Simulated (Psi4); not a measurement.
H2Cl2Si (SMILES Cl[SiH2]Cl), singlet, at a GFN2-xTB geometry, with bond 3-1 (Si–Cl) at 1.8 times its length. The run is restricted HF, which keeps all electrons paired and so overstates the ionic character of a stretched bond, and with it the dipole moment. An unrestricted solution may lie lower.

The Psi4 input:
```
memory 2 GB

molecule mol {
0 1
Si   -0.029365   -0.753806    0.033461
Cl    1.656056    0.340302    0.026833
Cl   -2.901000    1.438500   -0.139343
H    -0.091646   -1.506331    1.276959
H    -0.029986   -1.615946   -1.138365
}

set {
  basis def2-svp
  reference rhf
  stability_analysis check
  scf_type pk
}

energy('scf')
print_variables()
```

Question: Give the total energy at the level HF/def2-SVP (Psi4 1.11).

Answer: -1208.6406 Eh

Question: What dipole moment does HF/def2-SVP give?

Answer: 8.22 D

Question: What number of basis functions does HF/def2-SVP give?

Answer: 64
